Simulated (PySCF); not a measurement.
C3H7Se (SMILES CC(C)[Se]), doublet, at a GFN2-xTB geometry; PBE/6-31G, IEF-PCM(n-hexane) (PySCF).

The PySCF input:
```python
from pyscf import gto, scf, dft, solvent

mol = gto.Mole()
mol.atom = '''
    C    -0.597373   -1.609951    1.038210
    C     0.349400   -0.443959    0.818004
    C     1.743224   -0.898703    0.424473
    Se   -0.386839    0.773581   -0.578794
    H    -0.222335   -2.240796    1.842781
    H    -0.676986   -2.212560    0.135327
    H    -1.591089   -1.258903    1.309108
    H     0.397412    0.175177    1.718614
    H     2.165854   -1.515087    1.216565
    H     1.708366   -1.487713   -0.490146
    H     2.399803   -0.046174    0.262640
'''
mol.basis = '6-31g'
mol.charge = 0
mol.spin = 1
mol.verbose = 3
mol.build()

mf = dft.UKS(mol)
mf.xc = 'pbe'
mf = mf.PCM()
mf.with_solvent.method = 'IEF-PCM'
mf.with_solvent.eps = 1.8819
mf.kernel()
mf.analyze()
```

Q: Write the output that PySCF gives for this input, abridged.

A: 
```
WARN: PCM is an experimental feature. It is still in testing.
Features and APIs may be changed in the future.

converged SCF energy = -2519.12755837008  <S^2> = 0.75104018  2S+1 = 2.0010399
**** MO energy ****
                             alpha | beta                alpha | beta
MO #1   energy= -451.990186785999  | -451.988578437945  occ= 1 | 1
MO #2   energy= -57.3443029686902  | -57.3434284490434  occ= 1 | 1
MO #3   energy= -51.4986192396246  | -51.4960356329467  occ= 1 | 1
MO #4   energy= -51.4968139471568  | -51.4954976622396  occ= 1 | 1
MO #5   energy= -51.4925170222086  | -51.4917836942843  occ= 1 | 1
MO #6   energy= -9.93332398804415  | -9.93359016703747  occ= 1 | 1
MO #7   energy= -9.88280806998648  | -9.88264510517086  occ= 1 | 1
MO #8   energy= -9.88277483926924  | -9.88261211619244  occ= 1 | 1
MO #9   energy= -7.49943407161867  | -7.49695935044545  occ= 1 | 1
MO #10  energy= -5.49416448440561  | -5.48882301384241  occ= 1 | 1
MO #11  energy= -5.48963580272248  | -5.48814581827034  occ= 1 | 1
MO #12  energy= -5.47568868302123  | -5.47427321824683  occ= 1 | 1
MO #13  energy= -1.91024398761186  | -1.90549664926914  occ= 1 | 1
MO #14  energy= -1.90935146655088  | -1.90471883382334  occ= 1 | 1
MO #15  energy= -1.89836747939078  | -1.8942896835299   occ= 1 | 1
MO #16  energy= -1.89536779474445  | -1.8939064403691   occ= 1 | 1
MO #17  energy= -1.89288121132018  | -1.89068518597126  occ= 1 | 1
MO #18  energy= -0.739998552060957 | -0.737309416500347 occ= 1 | 1
MO #19  energy= -0.627292356855717 | -0.627039178046835 occ= 1 | 1
MO #20  energy= -0.612008128962024 | -0.593254695276971 occ= 1 | 1
MO #21  energy= -0.511802539043062 | -0.505046305379678 occ= 1 | 1
MO #22  energy= -0.417165144297909 | -0.414722715036391 occ= 1 | 1
MO #23  energy= -0.390542107988442 | -0.387832067679025 occ= 1 | 1
MO #24  energy= -0.370849474591005 | -0.37045703750364  occ= 1 | 1
MO #25  energy= -0.346274134621259 | -0.346054683031523 occ= 1 | 1
MO #26  energy= -0.313878836105657 | -0.310899591832767 occ= 1 | 1
MO #27  energy= -0.30787303293056  | -0.307574254978551 occ= 1 | 1
MO #28  energy= -0.274112431840741 | -0.26710404064909  occ= 1 | 1
MO #29  energy= -0.231938630675582 | -0.180377453399722 occ= 1 | 1
MO #30  energy= -0.193552535523305 | -0.177299444857712 occ= 1 | 0
MO #31  energy= -0.00682201466702104 | 0.00191043409264058 occ= 0 | 0
MO #32  energy= 0.0696804705933256 | 0.0717532093040933 occ= 0 | 0
MO #33  energy= 0.107601350461077  | 0.109852768004628  occ= 0 | 0
MO #34  energy= 0.129764444885592  | 0.130140495113303  occ= 0 | 0
MO #35  energy= 0.132588640525549  | 0.133235454160835  occ= 0 | 0
MO #36  energy= 0.148401108614531  | 0.149092462521646  occ= 0 | 0
MO #37  energy= 0.15843011965523   | 0.158843403597285  occ= 0 | 0
MO #38  energy= 0.166168168399175  | 0.166406154789548  occ= 0 | 0

To work with the spin densities directly, `use mulliken_meta_spin()` only printing them here.

 ** Mulliken spin pop alpha/beta on meta-lowdin orthogonal AOs **
 ** Mulliken Spin Density (per atom)  **
spin density of  0 C =      0.00681
spin density of  1 C =     -0.02071
spin density of  2 C =      0.00683
spin density of  3 Se =      0.98620
spin density of  4 H =      0.00020
spin density of  5 H =      0.00018
spin density of  6 H =     -0.00010
spin density of  7 H =      0.02031
spin density of  8 H =      0.00021
spin density of  9 H =      0.00017
spin density of  10 H =     -0.00010
 ** Mulliken pop alpha/beta on meta-lowdin orthogonal AOs **
 ** Mulliken atomic charges   ( Nelec_alpha | Nelec_beta ) **
charge of  0C =     -0.33436  (     3.17059      3.16377 )
charge of  1C =     -0.12391  (     3.05160      3.07231 )
charge of  2C =     -0.33437  (     3.17060      3.16377 )
charge of  3Se =     -0.04701  (    17.51661     16.53040 )
charge of  4H =      0.11646  (     0.44187      0.44167 )
charge of  5H =      0.11541  (     0.44238      0.44221 )
charge of  6H =      0.12242  (     0.43874      0.43884 )
charge of  7H =      0.13106  (     0.44463      0.42432 )
charge of  8H =      0.11649  (     0.44186      0.44165 )
charge of  9H =      0.11541  (     0.44238      0.44221 )
charge of  10H =      0.12241  (     0.43874      0.43885 )
Dipole moment(X, Y, Z, Debye):  0.82013, -1.37021,  1.54127
```
